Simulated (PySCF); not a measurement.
The aim was a calculation of carbon monosulfide (CS), singlet, geometry from GFN2-xTB with CAMB3LYP/6-31G, TDA in PySCF.

PySCF was given this input:
```python
from pyscf import gto, scf, dft, tdscf

mol = gto.M(
    atom='''
C    -0.00000000   -0.00000000   -1.10631145
S     0.00000000    0.00000000    0.41486679
''',
    basis='6-31g',
    verbose=4,
)

mf = dft.RKS(mol)
mf.xc = 'camb3lyp'
mf.max_cycle = 2
mf.kernel()
td = mf.TDA()
td.nstates = 5
td.kernel()
td.analyze()
```

Output, abridged:

```
eigh max_cycle = 100

WARN: Ground state SCF is not converged

Excitation energies (eV)
[5.14815077 5.28985882 5.28985882 5.6131413  5.61314183]

** Singlet excitation energies and oscillator strengths **
Excited State   1:      5.14815 eV    240.83 nm  f=0.0000
       9 -> 13        0.49455
      10 -> 12       -0.49455
Excited State   2:      5.28986 eV    234.38 nm  f=0.0034
      11 -> 12       -0.70322
Excited State   3:      5.28986 eV    234.38 nm  f=0.0034
      11 -> 13       -0.70322
Excited State   4:      5.61314 eV    220.88 nm  f=0.0000
       9 -> 12       -0.49737
      10 -> 13        0.49737
Excited State   5:      5.61314 eV    220.88 nm  f=0.0000
       9 -> 13        0.49737
      10 -> 12        0.49737

** Transition electric dipole moments (AU) **
state          X           Y           Z        Dip. S.      Osc.
  1        -0.0000      0.0000      0.0000      0.0000      0.0000
  2         0.0153      0.1615     -0.0000      0.0263      0.0034
  3         0.1615     -0.0153      0.0000      0.0263      0.0034
  4         0.0000     -0.0000      0.0000      0.0000      0.0000
  5        -0.0000     -0.0000     -0.0000      0.0000      0.0000

** Transition velocity dipole moments (imaginary part, AU) **
state          X           Y           Z        Dip. S.      Osc.
  1        -0.0000      0.0000     -0.0000      0.0000      0.0000
  2         0.0048      0.0509     -0.0000      0.0026      0.0090
  3         0.0509     -0.0048     -0.0000      0.0026      0.0090
  4         0.0000     -0.0000     -0.0000      0.0000      0.0000
  5        -0.0000     -0.0000     -0.0000      0.0000      0.0000

** Transition magnetic dipole moments (imaginary part, AU) **
state          X           Y           Z
  1        -0.0000     -0.0000      0.0000
  2        -1.6223      0.1539      0.0000
  3         0.1539      1.6223     -0.0000
  4         0.0000      0.0000     -0.0000
  5         0.0000     -0.0000      0.0000
```

Question: Find the mistake and give the fix.

Answer: The response ran on an unconverged SCF. The run doesn't converge: `WARN: Ground state SCF is not converged`. Mend: converge the SCF first.
```diff
 mf.xc = 'camb3lyp'
-mf.max_cycle = 2
 mf.kernel()
```
The mended run converges to -436.12159 Eh.
